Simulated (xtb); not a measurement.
C3H7Se, charge -1, singlet, geometry from GFN2-xTB (a state made from the parent by changing its charge). Base run: xtb 6.7.1 with GFN0-xTB.

Geometry (Å):
```xyz
11

C     -0.6007    -1.5999     1.0399
C      0.3386    -0.4306     0.8175
C      1.7328    -0.8955     0.4444
Se    -0.3805     0.7668    -0.5838
H     -0.2334    -2.2381     1.8492
H     -0.6773    -2.1918     0.1292
H     -1.5954    -1.2404     1.2954
H      0.3832     0.1862     1.7218
H      2.1553    -1.5170     1.2395
H      1.6957    -1.4754    -0.4765
H      2.3837    -0.0392     0.2799
```
Charge -1, spin multiplicity 1.
All else is at xtb's defaults.
Base energy -14.93695 Eh.

The base run was repeated with changes; each row names its change, and settings that it needs were set with it.

| change | ΔE vs base (kJ/mol) | HOMO-LUMO gap (eV) |
|---|---|---|
| base | 0.00 | 4.27 |
| acc = 0.0001 | 0.00 | 4.27 |
| etemp = 3000 | -0.04 | 4.27 |
| file = coord | 0.00 | 4.27 |
| acc = 0.1 | 0.00 | 4.27 |
| etemp = 10 | 0.00 | 4.27 |
